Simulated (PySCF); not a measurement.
Computed vibrations of [Gd(ox)]+

[Gd(ox)]+ (singlet in the valence; each metal's 4f electrons, 7 of them, lie in its core potential, out of spins and levels). PySCF 2.14.0, RKS B3LYP, Gd lcecp-1-SVP with ECP53, O def2-SVP, C def2-SVP; non-relativistic Hamiltonian with scalar-relativistic core potentials where named; density fitting; no spin-orbit coupling. Central differences of gradients.

```xyz
7

Gd    0.0000    0.0000   -0.9904
O     1.2620    0.0000    0.5959
O    -1.2620    0.0000    0.5959
C     0.7901    0.0000    1.8973
C    -0.7901    0.0000    1.8973
O     1.4564    0.0000    2.8701
O    -1.4564    0.0000    2.8701
```

Run from Python with OMP_NUM_THREADS=2. Where DIIS fails, smearing, a level shift and second-order steps follow.
It took 96 s on 2 threads of Arm Neoverse V1, on a shared host.

(1) What are the harmonic wavenumbers and infrared intensities?

(2) Is this a minimum?

An lcecp potential fixes the number of 4f electrons, so in runs with it no electron can move into or out of that shell.

Answers

(1) Modes are labelled in C2v; negative numbers are unstable modes, those under 60 cm⁻¹ near the noise; a finer grid moves soft modes by up to 10 cm⁻¹.
```csv
cm⁻¹,km/mol,symmetry
95,0.0,a2
147,6.8,b1
326,23.9,a1
339,1.2,a1
370,16.9,b2
488,52.1,b1
539,5.5,b2
594,6.5,a1
777,74.6,b2
810,0.0,a2
867,174.7,a1
914,58.5,b2
1120,480.1,a1
1934,108.8,b2
1941,545.1,a1
```

(2) Yes. Ideal gas at 298.15 K and 1 bar: S = 362.4 J/(mol K), Cp = 94.9 J/(mol K), H − H(0 K) = 18.8 kJ/mol (rigid rotor, harmonic modes, spin degeneracy alone, that of the 4f electrons in the core included).
